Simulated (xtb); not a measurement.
xtb input (GFN1-xTB):

```bash
xtb mol.xyz --gfn 1 --sp --chrg 0 --uhf 0
```
mol.xyz:
```
2

La    -0.00000000    -0.00000000    -0.58607313
Cl     0.00000000     0.00000000     1.96506871
```

Output:

```
           -------------------------------------------------
          |                Calculation Setup                |
           -------------------------------------------------

           -------------------------------------------------
          |                 G F N 1 - x T B                 |
           -------------------------------------------------

        Reference                      10.1021/acs.jctc.7b00118
      * Hamiltonian:
        H0-scaling (s, p, d)           1.850000    2.250000    2.000000
        zeta-weighting                 0.000000
      * Dispersion:
        s8                             2.400000
        a1                             0.630000
        a2                             5.000000
        s9                             0.000000
      * Repulsion:
        kExp                           1.500000
        rExp                           1.000000
      * Coulomb:
        alpha                          2.000000
        third order                    atomic
        anisotropic                    false
      * Halogen bond correction:
        rad-scale                      1.300000
        damping                        0.440000

          ...................................................
          :                      SETUP                      :
          :.................................................:
          :  # basis functions                  20          :
          :  # atomic orbitals                  18          :
          :  # shells                            6          :
          :  # electrons                        10          :
          :  # halogen bonds                     0          :
          :  max. iterations                   250          :
          :  Hamiltonian                  GFN1-xTB          :
          :  restarted?                      false          :
          :  GBSA solvation                  false          :
          :  PC potential                    false          :
          :  electronic temp.          300.0000000     K    :
          :  accuracy                    1.0000000          :
          :  -> integral cutoff          0.2500000E+02      :
          :  -> integral neglect         0.1000000E-07      :
          :  -> SCF convergence          0.1000000E-05 Eh   :
          :  -> wf. convergence          0.2000000E-04 e    :
          :  Broyden damping             0.4000000          :
          :  net charge                          0          :
          :  unpaired electrons                  0          :
          ...................................................

 iter      E             dE          RMSdq      gap      omega  full diag
   1     -4.9970363 -0.499704E+01  0.868E+00    1.72       0.0  T
   2     -5.0640042 -0.669679E-01  0.430E+00    0.99       1.0  T
   3     -5.0657483 -0.174402E-02  0.145E+00    0.47       1.0  T
   4     -5.0658025 -0.542441E-04  0.392E-01    0.42       1.0  T
   5     -5.0657884  0.140549E-04  0.167E-01    0.47       1.0  T
   6     -5.0658144 -0.259143E-04  0.141E-01    0.42       1.0  T
   7     -5.0658229 -0.857359E-05  0.515E-03    0.44      13.7  T
   8     -5.0658229 -0.569427E-09  0.514E-03    0.44      13.7  T
   9     -5.0658229 -0.582374E-08  0.713E-04    0.44      99.1  T
  10     -5.0658229 -0.129050E-09  0.911E-05    0.44     776.4  T
  11     -5.0658229 -0.402789E-11  0.912E-07    0.44   77510.9  T

   *** convergence criteria satisfied after 11 iterations ***

         #    Occupation            Energy/Eh            Energy/eV
      -------------------------------------------------------------
         1        2.0000           -0.8470302             -23.0489
         2        2.0000           -0.4419597             -12.0263
         3        2.0000           -0.4384026             -11.9295
         4        2.0000           -0.4384026             -11.9295
         5        1.9992           -0.3090332              -8.4092 (HOMO)
         6        0.0002           -0.2929044              -7.9703 (LUMO)
         7        0.0002           -0.2929044              -7.9703
         8        0.0002           -0.2927324              -7.9657
         9        0.0002           -0.2927324              -7.9657
        10        0.0000           -0.2913898              -7.9291
       ...           ...                  ...                  ...
        18                          0.1546931               4.2094
      -------------------------------------------------------------
                  HL-Gap            0.0161288 Eh            0.4389 eV
             Fermi-level           -0.3016120 Eh           -8.2073 eV

 SCC (total)                   0 d,  0 h,  0 min,  0.004 sec
 SCC setup                      ...        0 min,  0.000 sec (  2.098%)
 Dispersion                     ...        0 min,  0.000 sec (  0.625%)
 classical contributions        ...        0 min,  0.000 sec (  0.546%)
 integral evaluation            ...        0 min,  0.001 sec ( 31.575%)
 iterations                     ...        0 min,  0.001 sec ( 38.788%)
 molecular gradient             ...        0 min,  0.001 sec ( 22.433%)
 printout                       ...        0 min,  0.000 sec (  3.596%)

         :::::::::::::::::::::::::::::::::::::::::::::::::::::
         ::                     SUMMARY                     ::
         :::::::::::::::::::::::::::::::::::::::::::::::::::::
         :: total energy              -5.066243563119 Eh    ::
         :: gradient norm              0.018634491966 Eh/a0 ::
         :: HOMO-LUMO gap              0.438887508361 eV    ::
         ::.................................................::
         :: SCC energy                -5.065822935951 Eh    ::
         :: -> electrostatic           0.032413233466 Eh    ::
         :: repulsion energy           0.000098598618 Eh    ::
         :: dispersion energy         -0.000519225786 Eh    ::
         :: halogen bond corr.         0.000000000000 Eh    ::
         :: add. restraining           0.000000000000 Eh    ::
         :: total charge              -0.000000000000 e     ::
         :::::::::::::::::::::::::::::::::::::::::::::::::::::

           -------------------------------------------------
          |                Property Printout                |
           -------------------------------------------------

    * Orbital Energies and Occupations

         #    Occupation            Energy/Eh            Energy/eV
      -------------------------------------------------------------
         1        2.0000           -0.8470302             -23.0489
         2        2.0000           -0.4419597             -12.0263
         3        2.0000           -0.4384026             -11.9295
         4        2.0000           -0.4384026             -11.9295
         5        1.9992           -0.3090332              -8.4092 (HOMO)
         6        0.0002           -0.2929044              -7.9703 (LUMO)
         7        0.0002           -0.2929044              -7.9703
         8        0.0002           -0.2927324              -7.9657
         9        0.0002           -0.2927324              -7.9657
        10        0.0000           -0.2913898              -7.9291
        11                         -0.0961535              -2.6165
        12                         -0.0961535              -2.6165
        13                          0.0327368               0.8908
        14                          0.0327368               0.8908
        15                          0.0345798               0.9410
        16                          0.0350645               0.9542
       ...                                ...                  ...
        18                          0.1546931               4.2094
      -------------------------------------------------------------
Note: The following floating-point exceptions are signalling: IEEE_DENORMAL
normal termination of xtb
                  HL-Gap            0.0161288 Eh            0.4389 eV
             Fermi-level           -0.3016120 Eh           -8.2073 eV

  Mulliken/CM5 charges         n(s)   n(p)   n(d)
     1La    0.67665  0.79284   1.799  0.404  0.120
     2Cl   -0.67665 -0.79284   1.853  5.824 -0.000

Wiberg/Mayer (AO) data.
largest (>0.10) Wiberg bond orders for each atom

 ---------------------------------------------------------------------------
     #   Z sym  total        # sym  WBO       # sym  WBO       # sym  WBO
 ---------------------------------------------------------------------------
     1  57 La   0.601 --     2 Cl   0.601
     2  17 Cl   0.601 --     1 La   0.601
 ---------------------------------------------------------------------------

Topologies differ in total number of bonds
Writing topology from bond orders to xtbtopo.mol

 dipole moment from electron density (au)
     X       Y       Z
  -0.0000  -0.0000  -2.0475  total (Debye):    5.204

           -------------------------------------------------
          | TOTAL ENERGY               -5.066243563119 Eh   |
          | GRADIENT NORM               0.018634491966 Eh/α |
          | HOMO-LUMO GAP               0.438887508361 eV   |
           -------------------------------------------------

------------------------------------------------------------------------
------------------------------------------------------------------------
 total:
 SCF:
```
